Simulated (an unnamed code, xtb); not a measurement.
**C5H5Al: 3 structures ranked**

3 gas-phase structures of C5H5Al, from a drawn sample of its isomers (lower ones may exist). Each was relaxed with GFN2-xTB:

A. `CC#CC#[C][AlH2]`, a singlet
B. `C#[C][Al]([CH3])[C]#C`, a singlet
C. `C#CC1=C[C@@H]1[AlH2]`, a singlet

Q: Which do you expect lowest at r2SCAN-D4/def2-SVP, and how would the others follow?

A: Calculated order at r2SCAN-D4/def2-SVP: B (0.0), A (30.1), C (209.3) kJ/mol.

Energies above the lowest of each column, in kJ/mol; the last columns are at PBE0-D3(BJ)/def2-SVP geometries and were run for some of them only (a dash: not run or not comparable):

```csv
structure,GFN2-xTB,HF/STO-3G,r2SCAN-D4/def2-SVP,PBE0-D3(BJ)/def2-SVP,CCSD(T)/def2-SVP + ΔMP2/def2-TZVPP
B,140.3,0.0,0.0,0.0,0.0
A,0.0,87.6,30.1,29.6,76.8
C,159.0,314.6,209.3,–,–
```

CCSD(T)/def2-SVP + ΔMP2/def2-TZVPP puts B lowest of those it was run on; GFN2-xTB picks A. Some further structures that were screened fall inside this span and aren't listed. Flexible structures stand in one conformer each, not always the lowest. B keeps a small imaginary mode. A keeps a small imaginary mode. Frequencies (GFN2-xTB) were run for A, B alone. The ΔMP2 step shifts differences by up to 26.2 kJ/mol, which makes them less sure. ΔMP2 is the change of the MP2 energy from the smaller to the larger basis.

Programs: unnamed code, xtb 6.7.1.

Wall times with 11 atoms in the input: unnamed code (12 runs), 0.16 to 15 s each. They ran on 2 threads of Arm Neoverse V1. The hosts were shared, so the times are rough. The unnamed code was a development build.
